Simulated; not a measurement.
Values are calculated unless marked as measured or tabulated.
Q: The mean radii <r> (bohr) of the occupied orbitals of an atom or ion are listed with their occupations. Code: a radial shooting solver on a logarithmic mesh with Libxc functionals. Model: scalar-relativistic Kohn-Sham, LDA (Slater exchange, VWN5 correlation), spin-polarised, spherical densities, finite nucleus; Fermi nuclear charge, rms radius of each element as measured or else 0.836 A^(1/3) + 0.57 fm.

orbital  occ.      <r>
1s up       1  0.01218
1s down     1  0.01217
2s up       1  0.04986
2s down     1  0.04991
2p up       2  0.04696

Name the element and its charge. Open shells, if any, are filled with parallel spins first.

A: Z = 99, einsteinium, charge +93: Es93+ in [He] 2s2 2p2. The 1s radius gives Z: for a bare nucleus <r> = (2 gamma + 1)/(2Z) with gamma = sqrt(1 - (Z/c)^2), 0.01203 bohr for Z = 99, and screening makes it slightly larger (0.01218 here). The occupations add up to 6, and the charge is Z minus that.

Timing: the calculation behind this took 0.07 s of wall time on one thread (processor not recorded).
